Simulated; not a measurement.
One change: `C[NH][Hf]([Cl])([O]C)[N](C)C` becomes `C[O][Hf]([Cl])([N](C)C)[N](C)C`.

PBE0-D4/def2-TZVP geometries, multiplicity 1. Each molecule was computed in one conformer, which needn't be the lowest.

Elements past krypton have def2 core potentials.

```tsv
property	`C[NH][Hf]([Cl])([O]C)[N](C)C`
LUMO energy (B3LYP/def2-TZVPP) / eV	-0.21
HOMO–LUMO gap (PBE/def2-TZVPP) / eV	4.48
LUMO energy (ωB97M-V/def2-TZVPP) / eV	1.31
HOMO energy (PBE/def2-TZVPP) / eV	-5.27
HOMO–LUMO gap (ωB97M-V/def2-TZVPP) / eV	10.10
size of the dipole moment (B3LYP/def2-TZVPP) / D	3.24
```

Q: Give the same properties after the change, and the shifts. (An estimate is asked.)

A: the program gave:
```csv
property,`C[O][Hf]([Cl])([N](C)C)[N](C)C`,shift
LUMO energy (B3LYP/def2-TZVPP) / eV,-0.09,0.12
HOMO–LUMO gap (PBE/def2-TZVPP) / eV,4.37,-0.11
LUMO energy (ωB97M-V/def2-TZVPP) / eV,1.33,0.02
HOMO energy (PBE/def2-TZVPP) / eV,-5.06,0.21
HOMO–LUMO gap (ωB97M-V/def2-TZVPP) / eV,9.91,-0.19
size of the dipole moment (B3LYP/def2-TZVPP) / D,3.11,-0.13
```

With PBE0 the HOMO rises by 0.21 eV and the LUMO rises by 0.11 eV, so the gap narrows by about 0.10 eV. PBE moves the HOMO by 0.21 eV and ωB97M-V by 0.21 eV. Dipoles are sizes alone; their direction can turn.

B3LYP here is the variant with VWN-RPA as its local correlation; programs differ in this.

Positive LUMOs are unbound, so they and the gaps depend on the basis.

Wall-clock times of runs on species here (22 to 25 atoms): PBE0-D4/def2-TZVPP single point (2 runs), 16 to 18 s each; B97M-V/def2-TZVPP single point (2 runs), 21 to 26 s each; wB97M-V/def2-TZVPP single point (2 runs), 18 to 51 s each; PBE0-D4/def2-TZVP relaxation (2 runs), 2.3 to 5.1 min each. They ran on one NVIDIA H100 GPU, with 4 threads (processor not recorded). Some GPUs were shared, and the program was a development build.
